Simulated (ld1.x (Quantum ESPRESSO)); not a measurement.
# chromium: RRKJ pseudisation with PBEsol, scalar-relativistic reference atom.

ld1.x (Quantum ESPRESSO) 7.5 was run on this input:

```
&input
   title='Cr', zed=24., rel=1, dft='PBESOL', iswitch=3,
   config='[Ar] 3d5 4s0.75 4p0',
   nld=3, rlderiv=2.95, eminld=-5.0, emaxld=5.0, deld=0.02
 /
 &inputp
   pseudotype=2, tm=.false., lloc=0,
   nlcc=.true.,
   file_pseudopw='Cr.UPF', file_wfcaegen='ae.wfc', file_wfcncgen='nc.wfc', file_beta='beta', file_chi='chi'
 /
3
3P  2  1   6.00   0.00  0.85  0.85  0.0
3D  3  2   5.00   0.00  1.25  1.25  0.0
4S  1  0   0.75   0.00  2.70  2.70  0.0
 &test
   configts(1)='3p6 3d5 4s0.75 4p0'
 /
```

Command:

```bash
ld1.x < Cr.in > Cr.out
```

Resulting log (shortened: banner, matrices, multipoles, cross overlaps and the repeated all-electron block are left out):

```
Program LD1 v.7.5
     --------------------------- All-electron run ----------------------------

     Cr
     scalar relativistic calculation

     atomic number is 24.00
     dft =PBESOL   lsd =0 sic =0 latt =0  beta=0.20 tr2=1.0E-14
     Exchange-correlation= PBESOL
                           (   1   4  10   8   0   0   0)
     mesh =1183 r(mesh) =  99.18097 a.u. xmin = -7.00 dx = 0.01250
     1 Ry =  13.60569312 eV, c = 137.03599908

     n l     nl                  e(Ry)          e(Ha)          e(eV)
     1 0     1S 1( 2.00)      -431.8740      -215.9370     -5875.9455
     2 0     2S 1( 2.00)       -49.0879       -24.5439      -667.8743
     2 1     2P 1( 6.00)       -41.2937       -20.6468      -561.8294
     3 0     3S 1( 2.00)        -5.5389        -2.7694       -75.3602
     3 1     3P 1( 6.00)        -3.4498        -1.7249       -46.9366
     3 2     3D 1( 5.00)        -0.3325        -0.1663        -4.5240
     4 0     4S 1( 0.75)        -0.3973        -0.1987        -5.4057
     4 1     4P 1( 0.00)        -0.1538        -0.0769        -2.0924

     final scf error:  6.0E-15 reached in  34 iterations

     Etot =   -2098.820638 Ry,   -1049.410319 Ha,  -28555.909526 eV

     Ekin =    2119.805065 Ry,    1059.902533 Ha,   28841.417202 eV
     Encl =   -5008.369793 Ry,   -2504.184897 Ha,  -68142.342455 eV
     Eh   =     884.709962 Ry,     442.354981 Ha,   12037.092250 eV
     Exc  =     -94.965873 Ry,     -47.482936 Ha,   -1292.076522 eV

     normalization and overlap integrals

     s(1S/1S) =  1.000000  <r> =   0.0636  <r2> =    0.0054  r(max) =   0.0417
     s(2S/2S) =  1.000000  <r> =   0.2934  <r2> =    0.1017  r(max) =   0.2428
     s(2P/2P) =  1.000000  <r> =   0.2600  <r2> =    0.0832  r(max) =   0.1988
     s(3S/3S) =  1.000000  <r> =   0.9030  <r2> =    0.9428  r(max) =   0.7764
     s(3P/3P) =  1.000000  <r> =   0.9673  <r2> =    1.1069  r(max) =   0.7961
     s(3D/3D) =  1.000000  <r> =   1.4871  <r2> =    3.1357  r(max) =   0.8369
     s(4S/4S) =  1.000000  <r> =   3.3114  <r2> =   12.7150  r(max) =   2.7100
     s(4P/4P) =  1.000000  <r> =   4.6938  <r2> =   26.0790  r(max) =   3.6581

     ------------------------ End of All-electron run ------------------------

     --------------------- Generating NC pseudopotential ---------------------

      Generating local pot.: lloc=0, matching radius rcloc =   2.7000

      Computing core charge for nlcc:

       r > 0.46 : true rho core
       r < 0.46 : rho core = a sin(br)/r    a=  28.79  b=   5.63

      Integrated core pseudo-charge :   4.96

      Wfc   3P  rcut= 0.858  Estimated cut-off energy=      237.19 Ry
      This function has    0 nodes for 0 < r <    0.858

      Wfc   3D  rcut= 1.249  Estimated cut-off energy=      148.74 Ry
      This function has    0 nodes for 0 < r <    1.249

     ------------------- End of pseudopotential generation -------------------

     Computing logarithmic derivative in   2.93943
     Computing logarithmic derivative in   2.93943
     Computing the partial wave expansion
       no projector for channel:   0
     R is outside the sphere for l=    1 j= 0.00
     R is outside the sphere for l=    2 j= 0.00

     ---------------------- Testing the pseudopotential ----------------------

     Cr
     scalar relativistic calculation

     atomic number is 24.00   valence charge is 12.00
     dft =PBESOL   lsd =0 sic =0 latt =0  beta=0.20 tr2=1.0E-14
     mesh =1183 r(mesh) =  99.18097 xmin = -7.00 dx = 0.01250

     n l     nl             e AE (Ry)        e PS (Ry)    De AE-PS (Ry)
     2 1     3P   1( 6.00)       -3.44978       -3.44978       -0.00000
     3 2     3D   1( 5.00)       -0.33251       -0.33251        0.00000
     1 0     4S   1( 0.75)       -0.39731       -0.39732        0.00000
     3 1     4P   1( 0.00)       -0.15379       -0.12267       -0.03112  !

     eps = 1.3E-15  iter = 12

     Etot =   -2098.820638 Ry,   -1049.410319 Ha,  -28555.909526 eV
     Etotps =  -130.483025 Ry,     -65.241513 Ha,   -1775.312003 eV

     Ekin =      77.864891 Ry,      38.932446 Ha,    1059.405814 eV
     Encl =    -169.810557 Ry,     -84.905278 Ha,   -2310.390324 eV
     Ehrt =     100.624156 Ry,      50.312078 Ha,    1369.061393 eV
     Ecxc =     -28.986160 Ry,     -14.493080 Ha,    -394.376795 eV
     (Ecc =     -10.663485 Ry,      -5.331742 Ha,    -145.084104 eV)
     Epseu=    -110.175357 Ry,     -55.087678 Ha,   -1499.012092 eV

     ---------------------- End of pseudopotential test ----------------------
```

Generation and configuration tests took about 2.6 s on one core of a shared server CPU.
